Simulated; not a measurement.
The numbers below are computed, except where a source is named.
La, configuration [Xe] 5d1 6s2.

Code: a radial shooting solver on a logarithmic mesh with Libxc functionals. Model: Dirac Kohn-Sham, PBE, spin-unpolarised, spherical densities, point nucleus; open shells fill j = l - 1/2 first.

Energy parts (eV):
| part | energy |
|---|---|
| total | -231229.06 |
| kinetic | 247472.53 |
| electron-nucleus | -562580.35 |
| Hartree | 89426.76 |
| exchange-correlation | -5548.01 |

Orbitals (lengths in bohr, moments of r in powers of bohr; <r^-3> diverges for s and p1/2; r(max) is where P^2 peaks):
| orbital | occ. | eigenvalue (eV) | <r> | r(max) | <r^4> | <r^-3> |
|---|---|---|---|---|---|---|
| 1s1/2 | 2 | -38719.69 | 0.02507 | 0.01607 | 1.918e-06 | - |
| 2s1/2 | 2 | -6161.192 | 0.1070 | 0.09108 | 0.0003177 | - |
| 2p1/2 | 2 | -5810.339 | 0.08991 | 0.06950 | 0.0002005 | - |
| 2p3/2 | 4 | -5397.206 | 0.09601 | 0.07466 | 0.0002480 | 6682 |
| 3s1/2 | 2 | -1317.772 | 0.2848 | 0.2606 | 0.01308 | - |
| 3p1/2 | 2 | -1169.927 | 0.2747 | 0.2473 | 0.01223 | - |
| 3p3/2 | 4 | -1089.406 | 0.2867 | 0.2585 | 0.01438 | 1336 |
| 3d3/2 | 4 | -830.5877 | 0.2577 | 0.2083 | 0.01114 | 218.0 |
| 3d5/2 | 6 | -813.3627 | 0.2615 | 0.2114 | 0.01171 | 198.9 |
| 4s1/2 | 2 | -266.0729 | 0.6542 | 0.6087 | 0.3393 | - |
| 4p1/2 | 2 | -211.6810 | 0.6746 | 0.6192 | 0.4010 | - |
| 4p3/2 | 4 | -194.5542 | 0.7016 | 0.6433 | 0.4685 | 285.2 |
| 4d3/2 | 4 | -105.4212 | 0.7621 | 0.6675 | 0.7397 | 38.38 |
| 4d5/2 | 6 | -102.4481 | 0.7717 | 0.6754 | 0.7777 | 34.72 |
| 5s1/2 | 2 | -38.8219 | 1.558 | 1.410 | 10.92 | - |
| 5p1/2 | 2 | -24.0836 | 1.750 | 1.543 | 18.47 | - |
| 5p3/2 | 4 | -21.5781 | 1.831 | 1.608 | 22.25 | 41.38 |
| 6s1/2 | 2 | -3.6647 | 4.430 | 3.826 | 764.7 | - |
| 5d3/2 | 1 | -3.1715 | 2.969 | 2.194 | 226.5 | 2.479 |
| 5d5/2 | 0 | -2.9846 | 3.038 | 2.233 | 250.1 | 2.189 |

The highest occupied level is 5d3/2 at -3.172 eV. For comparison, the ionisation energy in NIST's Atomic Spectra Database is 5.577 eV (measured). In exact Kohn-Sham theory the highest level is minus the ionisation energy, but local and semilocal functionals leave it too shallow, through self-interaction and a potential that decays too fast; potentials with the right tail come closer.

Beside tabulated values, note that spin-unpolarised runs miss the spin-polarisation part of the exchange energy of open shells.

Cost: the calculation behind this took 0.2 s of wall time on one thread of Arm Neoverse N1. The host was shared with other jobs, which can slow a run.
